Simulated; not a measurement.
Species: the selenium ion Se2+. Configuration: [Ar] 3d10 4s2 4p2 (the NIST ground configuration). Method: scalar-relativistic Kohn-Sham, LDA (Slater exchange, Perdew-Wang correlation), spin-unpolarised, spherical densities, finite nucleus; Fermi nuclear charge, rms radius 4.14 fm; computed with a radial shooting solver on a logarithmic mesh with Libxc functionals.

Normalised radial functions P(r) = r R(r), r in bohr:

r	3s	3p
0.004669	0.2084	0.0102
0.006228	0.2602	0.0173
0.008306	0.3183	0.0291
0.01108	0.3784	0.0485
0.01478	0.4317	0.0798
0.01971	0.4633	0.1289
0.02629	0.4507	0.2027
0.03506	0.3661	0.3074
0.04676	0.1840	0.4431
0.06237	-0.1006	0.5955
0.08318	-0.4443	0.7236
0.1109	-0.7307	0.7527
0.148	-0.7816	0.5877
0.1974	-0.4438	0.1660
0.2632	0.2602	-0.4598
0.3511	1.0364	-1.0760
0.4683	1.4609	-1.3978
0.6245	1.3290	-1.2854
0.833	0.8391	-0.8701
1.111	0.3619	-0.4258
1.482	0.1001	-0.1426
1.976	0.0159	-0.0298
2.636	0.0012	-0.0034
3.516	0.0000	-0.0002
4.689	0.0000	0.0000
6.254	0.0000	0.0000
8.342	0.0000	0.0000
11.13	0.0000	0.0000

3s: eigenvalue -235.46 eV, 2 radial nodes at r = 0.0569, 0.239 bohr, <r> = 0.575 bohr, 90 % of the charge inside 0.858 bohr. 3p: eigenvalue -175.49 eV, 1 radial node at r = 0.214 bohr, <r> = 0.590 bohr, 90 % of the charge inside 0.904 bohr.

Timing: the calculation behind this took 0.1 s of wall time on one thread (processor not recorded).
